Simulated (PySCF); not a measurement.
The multiplicity is imposed and other spin states were not computed.

Cartesian coordinates (Å):
```xyz
19

Ti    -0.0074     0.0027    -0.0145
O     -0.0148     0.3044    -2.0593
H      0.7403     0.2552    -2.6829
H     -0.7874     0.5647    -2.6046
O     -0.2643     2.0398     0.2251
H     -0.5927     2.5220     1.0132
H     -0.0440     2.7334    -0.4325
O      0.2491    -2.0342    -0.2555
H      0.5788    -2.5157    -1.0434
H      0.0273    -2.7284     0.4010
O      2.0336     0.3115     0.0844
H      2.7535    -0.2816    -0.2182
H      2.4835     1.0854     0.4854
O     -2.0488    -0.3046    -0.1135
H     -2.4997    -1.0760    -0.5181
H     -2.7681     0.2867     0.1938
O      0.0004    -0.2992     2.0301
H      0.7733    -0.5588     2.5753
H     -0.7548    -0.2504     2.6537
```
Charge +3, spin multiplicity 2.

**Question.** What highest occupied spin orbital, total energy and charge on the central atom (meta-Löwdin) does TPSSh-D3(BJ)/def2-TZVP // r2SCAN-D4/def2-SVP (PySCF 2.14.0) give?

**Answer.** 
* **highest occupied spin orbital**: -19.24 eV
* **total energy**: -1307.3311 Ha
* **charge on the central atom (meta-Löwdin)**: 1.51 e
